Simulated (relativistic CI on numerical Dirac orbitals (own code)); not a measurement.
**Energy levels of Sg22+**

Method of calculation: Dirac-Coulomb-Breit CI, KLI orbitals optimised for each configuration, QED by a radiative potential, unscaled Slater integrals (own radial code, finite nucleus).

Configurations in the expansion (outside the closed core [Xe] 4f14 5d10): 5f⁴6s², 5f⁶, 5f⁵6s, 5f⁴6s6p, 5f³6s²6p, 5f⁵6p, 5f³6s6p², 5f³6s²5g, 5f³6s²6d, 5f²6s²6p6d, 5f³6s²7s, 5f³6s²7d, 5f³6s²8s, 5f²6s²6p², 5f²6s6p³, 5f6s²6p³, 5f6s²5g6p², 5f6s²6p²6d, 5f6s²6p²7s. Double excitations out of closed p, d and f shells are left out; levels of such configurations are missing from the list, as are those of other unlisted configurations, and high levels can miss mixing partners.

The lowest level is 5f⁴6s² ⁵I4, with 56 % of that term; Hund's rules for 5f⁴6s² give ⁵I with J = 4, in agreement.

```
No.  Configuration  Term   J  E (cm⁻¹)   %  Next component (%)  Landé g
  1         5f⁴6s²    ⁵I   4       0.0  56               32 ³H    0.717
  2         5f⁴6s²    ³F   2   20276.7  33               19 ³D    0.872
  3         5f⁴6s²    ⁵I   5   28333.8  79               18 ³H    0.928
  4         5f⁴6s²    ⁵I   4   42491.3  26               24 ³G    0.981
  5         5f⁴6s²    ⁵I   6   43532.6  55               30 ³K    1.004
  6         5f⁴6s²    ⁵F   1   44209.2  66               29 ³D    0.206
  7         5f⁴6s²    ³K   7   49887.4  37               27 ³L    1.021
  8         5f⁴6s²    ⁵F   3   50170.2  39               34 ³G    1.038
  9         5f⁴6s²    ⁵G   2   51823.0  45               16 ⁵F    0.717
 10         5f⁴6s²    ⁵G   3   53742.9  48               22 ³F    1.002
 11         5f⁴6s²    ³K   8   53796.5  27               25 ³M    1.031
 12         5f⁴6s²    ⁵S   2   57603.5  32               31 ³P    1.447
 13         5f⁴6s²    ³P   0   59866.4  52               40 ⁵D         
 14         5f⁴6s²    ³G   5   64522.6  29               17 ³I    1.110
 15         5f⁴6s²    ³K   6   71018.9  49               38 ⁵I    0.961
 16         5f⁴6s²    ⁵F   4   72655.3  39               17 ³F    1.191
 17         5f⁴6s²    ⁵I   7   77721.2  52               42 ³L    1.040
 18         5f⁴6s²    ⁵I   8   82847.4  39               39 ³M    1.076
 19         5f⁴6s²    ⁵D   1   84380.0  70               29 ³P    1.496
 20         5f⁴6s²    ⁵G   4   85504.7  43               13 ¹G    1.098
 21         5f⁴6s²    ³H   4   85827.3  32               15 ⁵F    1.042
 22         5f⁴6s²    ⁵F   2   87255.8  45               27 ¹D    1.078
 23         5f⁴6s²    ³G   3   88675.4  44               25 ⁵G    0.940
 24         5f⁴6s²    ⁵G   5   89420.7  34               19 ³G    1.140
 25         5f⁴6s²    ⁵F   5   90667.1  37               31 ³I    1.119
 26         5f⁴6s²    ³F   2   90867.8  29               27 ⁵S    1.235
 27         5f⁴6s²    ³P   1   92643.2  61               21 ⁵F    1.020
 28         5f⁴6s²    ³H   6   92651.5  36               29 ⁵G    1.136
 29         5f⁴6s²    ⁵D   3   93463.9  30               25 ³F    1.236
 30         5f⁴6s²    ³M   9   97712.3  69               31 ³L    1.040
 31         5f⁴6s²    ³L   8   97940.0  65               31 ¹L    1.011
 32         5f⁴6s²    ³F   4   98497.2  50               14 ¹G    1.181
 33         5f⁴6s²    ³P   0   99561.4  90                9 ⁵D         
 34         5f⁴6s²    ³H   5  100168.8  50               22 ⁵G    1.073
 35         5f⁴6s²    ⁵D   2  100260.4  26               22 ³F    0.992
 36         5f⁴6s²    ³F   2  102192.3  27               25 ⁵D    1.074
 37         5f⁴6s²    ³I   6  102864.8  57               29 ³H    1.047
 38     5f⁵(6H°)6s   ⁷H°   2  107748.8  45              36 ⁵G°    0.282
 39         5f⁴6s²    ³I   7  108326.0  50               29 ¹K    1.063
 40         5f⁴6s²    ³F   3  109953.7  35               29 ³D    1.138
 41         5f⁴6s²    ³H   6  111617.4  46               29 ¹I    1.066
 42         5f⁴6s²    ³H   4  114073.8  30               21 ³G    1.067
 43         5f⁴6s²    ³M  10  114755.8  63               37 ¹N    1.061
 44         5f⁴6s²    ³K   7  115394.2  61               21 ⁵I    1.028
 45     5f⁵(6H°)6s   ⁷H°   3  116786.6  35              26 ⁵G°    0.944
 46         5f⁴6s²    ³H   4  116834.3  46               13 ³G    0.994
 47         5f⁴6s²    ³K   6  117387.5  40               40 ⁵G    1.080
 48         5f⁴6s²    ⁵I   8  120114.7  38               27 ³M    1.078
 49         5f⁴6s²    ³H   5  121081.7  53               19 ³G    1.082
 50         5f⁴6s²    ³G   4  121376.4  49               15 ³H    1.075
 51         5f⁴6s²    ³F   3  121774.9  42               31 ³G    1.026
 52         5f⁴6s²    ³I   5  123198.0  36               25 ¹H    1.016
 53         5f⁴6s²    ³F   2  126671.7  43               23 ¹D    0.997
 54         5f⁴6s²    ³G   3  127366.7  31               28 ⁵D    1.093
 55         5f⁴6s²    ¹L   8  131282.4  52               46 ³K    1.056
 56         5f⁴6s²    ⁵D   0  131346.6  48               30 ³P         
 57         5f⁴6s²    ³D   1  133950.5  53               34 ³P    0.779
 58         5f⁴6s²    ³F   3  134523.1  52               28 ³D    1.145
 59         5f⁴6s²    ³K   7  134825.1  65               31 ³I    1.054
 60         5f⁴6s²    ³P   2  135005.0  36               34 ³F    1.198
 61     5f⁵(6H°)6s   ⁷H°   4  135075.8  61              21 ⁵G°    1.094
 62         5f⁴6s²    ³L   9  135758.8  69               31 ³M    1.078
 63         5f⁴6s²    ³G   4  135825.1  55               18 ³H    1.020
 64         5f⁴6s²    ³H   6  136469.7  50               22 ³I    1.093
 65         5f⁴6s²    ³H   5  138155.6  45               38 ³G    1.078
 66     5f⁵(6F°)6s   ⁷F°   2  138329.1  40              20 ⁵F°    1.159
 67     5f⁵(6H°)6s   ⁷H°   3  138452.3  34              17 ⁷F°    1.134
 68         5f⁴6s²    ³I   5  139830.5  30               23 ³G    1.070
 69     5f⁵(6F°)6s   ⁷F°   1  140035.0  57              19 ⁵F°    1.191
 70         5f⁴6s²    ¹G   4  140114.0  31               25 ³F    1.052
```

Energies count from the lowest computed level; ° marks odd parity. Percentages are summed over parent terms; the parents shown are those of the largest component, closed shells are left out there.

The mean weight of the leading LS term, summed over parents, in these 70 levels is 46 %, and that of the leading jj configuration (from the same eigenvectors) 78 %, so jj coupling describes them better and the LS labels are nominal.

At this charge transitions that keep the count of f electrons are usually good to a few per cent. Terms inside the open d or f shell come out 10 to 20 % too wide with unscaled integrals. Levels that differ in their count of f electrons can be misplaced by several ten thousand cm⁻¹, since the correlation energy of f electrons is missing or only estimated; rates across such gaps can be off by orders of magnitude.

LS names give the leading component of a level, which can be under half, so a name can repeat, a term be missing and a line seem to break the LS rules.

Cost: the calculation behind this took 7.1 s (wall time) on one thread of Intel Xeon 6975P-C (Granite Rapids). The host was shared with other jobs.
